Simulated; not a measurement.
Computed with an electronic-structure code on PBE0-D4/def2-TZVP structures; ΔE is electronic, products minus reactants. CCSD(T)/CBS adds triple-zeta CCSD(T) − MP2 to the extrapolated MP2 energy (def2 sets, frozen cores). This one scheme is used for every species. Functionals use def2-TZVPP. Each species was taken in one conformer, which may not be the lowest.

`C[SiH2]B(F)F` + `O[SiH3]` → `FB(F)O[SiH3]` + `C[SiH3]`  (cleavage of the B–Si bond)

CCSD(T)/CBS gives -153.3 kJ/mol.

(1) Another level gave -154.2 kJ/mol. Which?
A. PBE0-D4/def2-TZVPP
B. SCS-MP2/def2-TZVPP
C. r2SCAN-D4/def2-TZVPP
D. PBE/def2-TZVPP

Largest T1 diagnostic among the species: 0.013.

Answers

(1) C. r2SCAN-D4 -154.2, PBE -136.7, PBE0-D4 -146.8, SCS-MP2/def2-TZVPP -161.3 kJ/mol.

From PBE to PBE0 (25 % exact exchange), in def2-TZVPP and without D4, ΔE moves by −10.1 kJ/mol. In def2-TZVPP, CCSD(T) changes the Hartree–Fock value by +25.1 kJ/mol (the triples alone add +3.5 kJ/mol) and MP2 changes it by +21.8 kJ/mol.

CCSD(T)/CBS has its own doubt, a few kJ/mol and more with outer-core shells, so smaller differences from it don't rank the levels.

Wall times of runs on species here (6 to 10 atoms): PBE0-D4/def2-TZVPP single point (4 runs), 0.7 to 1.9 s each; CCSD(T)/def2-TZVPP single point (4 runs), 3.9 to 85 s each. They ran on 2 to 4 threads of Arm Neoverse V2 (where recorded). Some hosts were shared, so the times are rough. The program was a development build.
